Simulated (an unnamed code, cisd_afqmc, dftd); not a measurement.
Species: BH, charge 0, singlet. BH (λ1-borane, SMILES [BH]).
B3LYP-D3(BJ)/def2-TZVP minimum from the unnamed code:
```xyz
2

B      0.0000     0.0000    -0.2055
H      0.0000     0.0000     1.0276
```

Property: enthalpy of formation at 298 K (by atomisation, with harmonic B3LYP-D3(BJ) thermal terms and the atoms' measured values of the G2/97 table; no spin-orbit terms), in kJ/mol. UHF or UKS for unpaired electrons; spin-orbit terms are left out. Correlated methods leave the cores frozen. Rows without X2C or -DK are non-relativistic. The Monte Carlo rows (phaseless AFQMC, CISD trial, step 0.005/hartree) carry one-sigma bars that omit the constraint's bias. Outlying blocks are dropped, and bars are widened where a walk drifts. Over all cases where full CI ran beside it in this data, AFQMC minus full CI had a median of +0.1 mEh and passed +0.4 mEh in a tenth of the cases. CBS(X,Y): correlation extrapolated as X^-3, Hartree-Fock from the larger set (Q,5: extrapolated as (X+1)exp(-9√X)). A bracket is a step between two methods taken in the basis named. Functionals run without relativity, which enters their misses. Double hybrids freeze cores in their MP2 part. 'core' is core correlation in cc-pwCVTZ, 'X2C' scalar relativity in cc-pVTZ-DK, both at CCSD(T). Full CI freezes restricted core orbitals, also for open shells; the composite that ends in it estimates full CI at the basis-set limit. Where a partner has so few electrons that a lower coupled-cluster level is exact, that level stands in. The restricted determinant of HB ([BH], singlet) is unstable towards broken spin symmetry in at least one set run.

| level | program | enthalpy of formation at 298 K (kJ/mol) | error against the last row |
|---|---|---|---|
| HF/CBS(cc-pVQZ,cc-pV5Z) | unnamed code | 544.7 | 97.0 |
| PBE-D4/def2-TZVPD | unnamed code + dftd4 | 463.4 | 15.7 |
| PBE/def2-TZVPD | unnamed code | 463.9 | 16.2 |
| r2SCAN/def2-TZVPD | unnamed code | 471.5 | 23.8 |
| B3LYP-D3(BJ)/def2-TZVPD | unnamed code + dftd3 | 451.4 | 3.7 |
| B3LYP/def2-TZVPD | unnamed code | 452.8 | 5.1 |
| B2GP-PLYP-D4/def2-TZVPD | unnamed code + dftd4 | 460.3 | 12.6 |
| MP2/cc-pVQZ | unnamed code | 463.2 | 15.5 |
| MP2/CBS(cc-pVTZ,cc-pVQZ) | unnamed code | 459.9 | 12.2 |
| MP2/CBS(cc-pVQZ,cc-pV5Z) | unnamed code | 459.8 | 12.1 |
| CCSD(T)/cc-pVDZ | unnamed code | 472.5 | 24.8 |
| CCSDTQ/cc-pVTZ | unnamed code | 454.5 | 6.8 |
| AFQMC/CISD/cc-pVTZ | cisd_afqmc | 454.2 ± 0.4 | 6.5 |
| CCSD(T)/CBS(cc-pVQZ,cc-pV5Z) + [AFQMC/CISD - CCSD(T)]/cc-pVTZ + core + X2C | unnamed code + cisd_afqmc | 447.5 ± 0.4 | -0.2 |
| CCSD(T)/CBS(cc-pVQZ,cc-pV5Z) + [CCSDT(Q) - CCSD(T)]/cc-pVTZ + [CCSDTQ - CCSDT(Q)]/cc-pVDZ + core + X2C | unnamed code | 447.8 | 0.1 |
| CCSD(T)/CBS(cc-pVQZ,cc-pV5Z) + [FCI - CCSD(T)]/cc-pV5Z + core + X2C | unnamed code | 447.7 | 0.0 |
